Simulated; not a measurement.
Molecule: C₂H₉NSi₂, net charge 0, singlet state. 
Geometry from a B3LYP-D3(BJ)/def2-TZVP optimisation:
```xyz
14

C      2.3752    -0.4160     0.2965
C      1.3715     0.4572     0.2010
N      0.0152     0.1590    -0.0027
Si    -0.4924    -1.5046    -0.1829
Si    -1.1722     1.4410    -0.0366
H      2.2390    -1.4880     0.2309
H      3.3830    -0.0592     0.4464
H      1.5875     1.5178     0.2798
H     -1.9598    -1.4491    -0.3660
H     -0.1655    -2.3026     1.0203
H      0.1460    -2.1338    -1.3606
H     -0.4342     2.7224     0.0108
H     -1.9823     1.3653    -1.2733
H     -2.0956     1.3571     1.1194
```
Charge 0, spin multiplicity 1.

Atomisation energy built up term by term with the program (kcal/mol; UHF references for open shells; valence terms freeze the core; atomic spin-orbit terms are left out). Basis-set limits of correlation are two-point, X^-3; Hartree-Fock from the larger set.

| term | basis | kcal/mol |
|---|---|---|
| Hartree-Fock | cc-pV(Q+d)Z | 875.74 |
| CCSD correlation | CBS(cc-pV(T+d)Z,cc-pV(Q+d)Z) | ? |
| (T) | CBS(cc-pV(T+d)Z,cc-pV(Q+d)Z) | ? |
| core correlation | cc-pwCVTZ | 2.73 |
| scalar relativity (X2C) | cc-pVTZ-DK against cc-pVTZ | -2.02 |
| sum: De |  | ? |

### Question
Fill in the missing entries.

### Answer

- CCSD correlation, kcal/mol: 288.37
- (T), kcal/mol: 16.67
- sum: De, kcal/mol: 1181.5
